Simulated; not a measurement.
A set of 12 reactions (substitution), with CCSD(T)/CBS values in kJ/mol:

```csv
reaction,ΔE
`CB(C)BN` + `OC1(F)C=C1` → `COC1(F)C=C1` + `CBBN`,91.5
`C[Si](C)(N)O` + `B[TeH]` → `B[Te]C` + `C[SiH](N)O`,35.0
`C=C([SiH3])[SiH2]O` + HBr → `C=C([SiH3])Br` + `O[SiH3]`,55.4
`C/N=C\CN` + `N[SiH](O)O` → `CN[SiH](O)O` + `N=CCN`,2.0
`FCOC(F)[SiH3]` + `[OH][GaH][Br]` → `FC([SiH3])[O][GaH][Br]` + `OCF`,5.7
`CC1=NCO1` + HCl → `ClC1=NCO1` + CH₄,42.8
`[CH3][Sb]([NH2])[SH]` + `O/C=C\F` → `CO/C=C/F` + `[NH2][SbH][SH]`,92.7
`CC(C)[O][GeH2][F]` + `[OH][Sn][SH]` → `CC(C)[O][Sn][SH]` + `[OH][GeH2][F]`,-1.6
`CC(=N)C(N)F` + `OCS` → `NC(F)OCS` + `CC=N`,15.0
`CCB(N)O` + `[NH2][SnH3]` → `CC[NH][SnH3]` + `NBO`,59.6
`C=CC(C)=O` + H–F → `CC(=O)F` + `C=C`,-1.6
`C[Se]BF` + `C[O][Al]([OH])[F]` → `C[O][Al]([F])[O]C` + `FB[SeH]`,65.8
```

Computed with an electronic-structure code on PBE0-D4/def2-TZVP structures; ΔE is electronic, products minus reactants. CCSD(T)/CBS adds triple-zeta CCSD(T) − MP2 to the extrapolated MP2 energy (def2 sets, frozen cores). This one scheme is used for every species. Double bonds are as drawn, so ΔE can hold a change between cis and trans. Functionals use def2-TZVPP. B3LYP here is the variant with VWN-RPA as its local correlation; programs differ in this. Elements past krypton have def2 core potentials. For Br, Ga, Ge, Sb, Se, Sn, Te outer-core shells are correlated without core-valence functions, which leaves a few kJ/mol of doubt a bond. Scalar relativity is left out up to krypton. Each species was taken in one conformer, which may not be the lowest. Close contacts that the SMILES don't draw, and that count in the energies: Ga···F 2.17 Å in `FC([SiH3])[O][GaH][Br]`.

(1) Give the mean, mean absolute and largest difference (level minus CCSD(T)/CBS, kJ/mol) for: PBE-D4, PBE0-D4, ωB97X-V, ωB97M-V, PBE0, B3LYP, HF/def2-TZVPP, MP2/def2-TZVPP, SCS-MP2/def2-TZVPP, CCSD/def2-TZVPP, HF/def2-QZVPP, MP2/def2-QZVPP, SCS-MP2/def2-QZVPP, MP2/CBS(def2). (An estimate is asked.)

The largest T1 diagnostic in the set is 0.017, for `[OH][Sn][SH]` (customary mark 0.02).

CCSD(T)/CBS is a level of theory with its own doubt, and the functionals carry their triple-zeta basis error, so these figures describe this set and don't rank the functionals.

Results:

(1) Computed: 
```csv
level,mean,mean absolute,largest
PBE-D4,-3.7,4.3,-13.8
PBE0-D4,-2.0,3.8,-9.9
ωB97X-V,-4.2,6.0,-18.6
ωB97M-V,-2.3,5.1,-16.5
PBE0,-2.4,4.9,-15.1
B3LYP,-5.5,8.0,-22.3
HF/def2-TZVPP,-6.8,12.0,-27.1
MP2/def2-TZVPP,0.1,2.1,6.6
SCS-MP2/def2-TZVPP,-2.9,3.0,-6.1
CCSD/def2-TZVPP,-1.8,3.9,-9.7
HF/def2-QZVPP,-6.7,11.9,-26.5
MP2/def2-QZVPP,1.3,3.3,7.4
SCS-MP2/def2-QZVPP,-1.5,2.1,-5.2
MP2/CBS(def2),2.1,4.3,9.6
```

Wall-clock times of runs on species here (2 to 15 atoms): PBE-D4/def2-TZVPP single point (48 runs), 0.2 to 10 s each on 2 to 4 threads, plus one NVIDIA H100 GPU for 3 of the runs; wB97X-V/def2-TZVPP single point (48 runs), 0.4 to 35 s each on 2 to 4 threads, plus one NVIDIA H100 GPU for 3 of the runs; MP2/def2-QZVPP single point (38 runs), 3.5 to 46 s each on 2 to 4 threads, plus one NVIDIA H100 GPU for 4 of the runs; PBE0-D4/def2-TZVP vibrational analysis (35 runs), 1.2 s to 4 min each on 2 to 4 threads, plus one NVIDIA H100 GPU for 2 of the runs. They ran on various AMD EPYC, Arm Neoverse and Intel Xeon processors (where recorded). Some hosts and some GPUs were shared with other jobs. The program was a development build.
